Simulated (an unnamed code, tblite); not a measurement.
Isomers of Tl$_{3}$Cl$_{3}$⁺ (doublet), found by a short tight-binding search and relaxed with PBE-D4/def2-SVP in the unnamed code.

In the def2 sets Tl takes a core potential; there is no spin–orbit coupling. The xTB rows come from tblite. LC-ωPBE has ω = 0.4 bohr⁻¹. Correlated methods freeze 27 core orbitals; core or outer-core shells of Tl are correlated, in sets that lack core-valence functions.

Other spin states weren't relaxed.

A:

```xyz
6

Tl    1.4990   -1.6377   -1.6834
Tl    1.1596    0.6459    2.4706
Tl   -2.3510   -0.2171   -0.0360
Cl   -0.3123    2.0496    0.3357
Cl    0.2195   -1.5858    0.9064
Cl   -0.2149    0.7451   -1.9931
```

B:

```xyz
6

Tl    1.8107   -1.4146    0.1701
Tl    1.1099    3.7050    1.7869
Tl   -2.1670    0.2206   -0.7524
Cl   -1.0337   -2.3566    0.2784
Cl   -0.1278   -1.5035   -2.1142
Cl    0.4078    1.3490    0.6312
```

C:

```xyz
6

Tl   -2.3635    0.0465    0.4291
Tl    0.5946    1.3867   -2.3827
Tl    1.9344   -0.0933    1.4202
Cl   -0.3784   -1.9418    1.3624
Cl   -0.0197    1.9052    0.3485
Cl    0.2326   -1.3033   -1.1775
```

D:

```xyz
6

Tl    2.029   -2.179    0.796
Tl    0.719    1.357   -1.686
Tl   -1.536   -0.071    0.987
Cl    1.088    0.566    1.441
Cl   -1.972    1.943   -0.613
Cl   -0.328   -1.615   -0.925
```

E:

```xyz
6

Tl   -2.869    0.266    0.755
Tl    2.462    2.701    0.552
Tl    0.679   -2.541   -1.402
Cl    1.765   -0.019   -0.237
Cl   -1.883   -1.889   -0.643
Cl   -0.154    1.481    0.975
```

Q: Estimate which lies lowest at each level, and how far above it the others are (eV).

A: 
| level | A | B | C | D | E |
| --- | --- | --- | --- | --- | --- |
| GFN1-xTB | 0.15 | 0.37 | 0.18 | 0.00 | 0.25 |
| GFN2-xTB | 0.04 | 0.28 | 0.00 | 0.24 | 0.46 |
| HF/def2-SVP | 0.20 | 0.04 | 0.26 | 0.00 | 0.21 |
| HF/def2-TZVP | 0.26 | 0.08 | 0.34 | 0.00 | 0.24 |
| PBE-D4/def2-SVP | 0.02 | 0.11 | 0.03 | 0.00 | 0.16 |
| PBE-D4/def2-TZVP | 0.07 | 0.14 | 0.10 | 0.00 | 0.17 |
| r2SCAN-D4/def2-TZVP | 0.21 | 0.22 | 0.23 | 0.00 | 0.28 |
| r2SCANh-D4/def2-TZVP | 0.19 | 0.20 | 0.23 | 0.00 | 0.28 |
| PBE0-D4/def2-SVP | 0.05 | 0.10 | 0.07 | 0.00 | 0.19 |
| PBE0-D4/def2-TZVP | 0.11 | 0.15 | 0.15 | 0.00 | 0.22 |
| LC-ωPBE/def2-TZVP | 0.27 | 0.21 | 0.32 | 0.00 | 0.33 |
| MP2/def2-SVP | 0.41 | 0.36 | 0.43 | 0.00 | 0.52 |
| MP2/def2-TZVP | 0.00 | 0.02 | 0.01 | 0.03 | 0.18 |
| CCSD/def2-SVP | 0.24 | 0.17 | 0.25 | 0.00 | 0.34 |
| CCSD(T)/def2-SVP | 0.29 | 0.23 | 0.29 | 0.00 | 0.40 |
Point groups (tolerance 0.1 Å): A not assigned, B C2v, C Cs, D Cs, E Cs. Lower isomers may exist.

Time and hardware: inputs of 6 atoms, wall time on Arm Neoverse V2. For example: PBE0-D4/def2-SVP single point in the unnamed code (5 runs), 6 to 6.5 s each on 4 threads; LC-wPBE/def2-TZVP single point in the unnamed code (5 runs), 14 to 15 s each on 4 threads; r2SCAN-D4/def2-TZVP single point in the unnamed code (5 runs), 19 to 25 s each on 4 threads; PBE0-D4/def2-TZVP single point in the unnamed code (5 runs), 24 to 32 s each on 4 threads; CCSD(T)/def2-SVP single point in the unnamed code (5 runs), 1.9 to 2.1 min each on 4 threads. The times give a sense of scale, and aren't a controlled comparison. The hosts were shared, so the times are rough. The unnamed code was a development build.
